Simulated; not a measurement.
Values are calculated unless marked as measured or tabulated.
Isoelectronic series with 17 electrons, all held in the configuration [Ne] 3s2 3p5, which need not be the ground one along the series. Code: a radial shooting solver on a logarithmic mesh with Libxc functionals. Model: Dirac Kohn-Sham, PBEsol, spin-unpolarised, spherical densities, finite nucleus; open shells fill j = l - 1/2 first; Fermi nuclear charge, rms radius of each element as measured or else 0.836 A^(1/3) + 0.57 fm. Total energies (hartree) and orbital eigenvalues (hartree):

| ion | E (hartree) | 3p3/2 | 3p1/2 |
|---|---|---|---|
| Cl | -460.74331 | -0.31287 | -0.31744 |
| Ti5+ | -845.61039 | -4.03879 | -4.06779 |
| Co10+ | -1353.70753 | -10.69109 | -10.78565 |
| Ge15+ | -1986.69792 | -20.17672 | -20.40831 |
| Rb20+ | -2746.96271 | -32.48478 | -32.96485 |
| Mo25+ | -3637.49963 | -47.62278 | -48.51359 |
| Ag30+ | -4661.97099 | -65.60671 | -67.13369 |
| Te35+ | -5824.77307 | -86.45828 | -88.92459 |
| La40+ | -7131.1731 | -110.2040 | -114.0077 |
| Sm45+ | -8587.4039 | -136.8749 | -142.5299 |
| Ho50+ | -10200.9629 | -166.5063 | -174.6675 |
| Hf55+ | -11980.7321 | -199.1378 | -210.6332 |
| Ir60+ | -13937.5017 | -234.8136 | -250.6839 |
| Pb65+ | -16084.1358 | -273.5820 | -295.1325 |
| Fr70+ | -18436.1900 | -315.4961 | -344.3633 |
| U75+ | -21013.2111 | -360.6131 | -398.8548 |
| Bk80+ | -23840.6784 | -408.9939 | -459.2148 |
| No85+ | -26947.8089 | -460.7050 | -526.2215 |
| Bh90+ | -30374.8724 | -515.8157 | -600.9050 |
| Cn95+ | -34172.8705 | -574.3990 | -684.6534 |
| Ts100+ | -38412.6331 | -636.5294 | -779.4081 |

Cost: 21 timed runs behind this needed 0.05 to 0.06 s of wall time each (median 0.05 s), on one thread (processor not recorded).
